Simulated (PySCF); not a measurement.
## How the electrostatic solvation energy scales with the dielectric constant

System: N-protonated trifluoroacetonitrile, CF₃CNH⁺ (C₂HF₃N, charge +1), singlet, at a GFN2-xTB geometry. Level: PBE/6-31G (PySCF). Sums are taken with unrounded values, so a last digit can differ.

IEF-PCM at a fixed geometry gives E(solvent) - E(gas) = -70.19 kcal/mol in water (ε = 78.3553). Other solvents: dimethylsulfoxide (ε = 46.826), 2-propanol (ε = 19.264).

### Question
Estimate the other solvents by scaling with f(ε) = 1 - 1/ε (Born, for a charge).

### Answer
f = 0.9872 for water; each estimate is -70.19 × f(ε)/0.9872.
| solvent | f(ε) | estimate (kcal/mol) | IEF-PCM run (kcal/mol) |
|---|---|---|---|
| dimethylsulfoxide | 0.9786 | -69.58 | -69.54 |
| 2-propanol | 0.9481 | -67.40 | -67.22 |
A sphere with this energy has the Born radius q²f/(2|ΔE|) = 2.34 Å. Cavity and dispersion terms are in neither column.
